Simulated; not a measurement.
Isomers of C₂H₅GeN, relaxed with PBE0-D4/def2-TZVP; electronic energies, one conformer each and not always the lowest. Functionals use def2-TZVPP; CBS adds triple-zeta CCSD(T) − MP2 to the MP2 limit of def2-TZVPP and def2-QZVPP.

Outer-core shells of Ge are correlated without core-valence functions. Scalar relativity is left out up to krypton. Spin–orbit coupling is left out.

Order them by energy at frozen-core CCSD(T)/CBS, lowest first. (Best estimate.)
A. `C#[C][GeH2][NH2]`
B. `C1=[N][GeH2][CH2]1`
C. `[CH]1=N[CH2][GeH2]1`
D. `N=[C]1[CH2][GeH2]1`
E. `NC#[C][GeH3]`
F. `[GeH3][CH]1C=N1`
G. `[CH3][GeH]1[CH]=[N]1`
H. `[GeH3][N]1C=C1`

B (0.0 kJ/mol), A (7.6 kJ/mol), G (47.2 kJ/mol), C (52.9 kJ/mol), E (69.3 kJ/mol), D (112.8 kJ/mol), F (137.0 kJ/mol), H (269.5 kJ/mol).

How do r2SCAN-D4, PBE0-D4, B2PLYP, B3LYP-D4 place them (kJ/mol, against `C1=[N][GeH2][CH2]1`)? (An estimate is asked.)

The calculation gave: 
```tsv
isomer	r2SCAN-D4	PBE0-D4	B2PLYP	B3LYP-D4
`[GeH3][N]1C=C1`	268.7	273.0	268.9	263.8
`[CH3][GeH]1[CH]=[N]1`	44.3	56.2	47.5	48.9
`[GeH3][CH]1C=N1`	132.9	136.3	134.0	132.5
`C#[C][GeH2][NH2]`	23.9	35.1	4.2	11.8
`[CH]1=N[CH2][GeH2]1`	53.4	52.1	53.8	50.5
`NC#[C][GeH3]`	66.2	72.2	56.4	56.4
`N=[C]1[CH2][GeH2]1`	102.4	106.5	111.1	104.5
```

B3LYP here is the variant with VWN-RPA as its local correlation; programs differ in this.

Wall-clock times of runs on species here (9 atoms): PBE0-D4/def2-TZVPP single point (8 runs), 1.9 to 4 s each; PBE0-D4/def2-TZVP vibrational analysis (8 runs), 68 s to 3.1 min each. They ran on 2 threads of various AMD EPYC, Arm Neoverse and Intel Xeon processors. The hosts were shared with other jobs. The program was a development build.
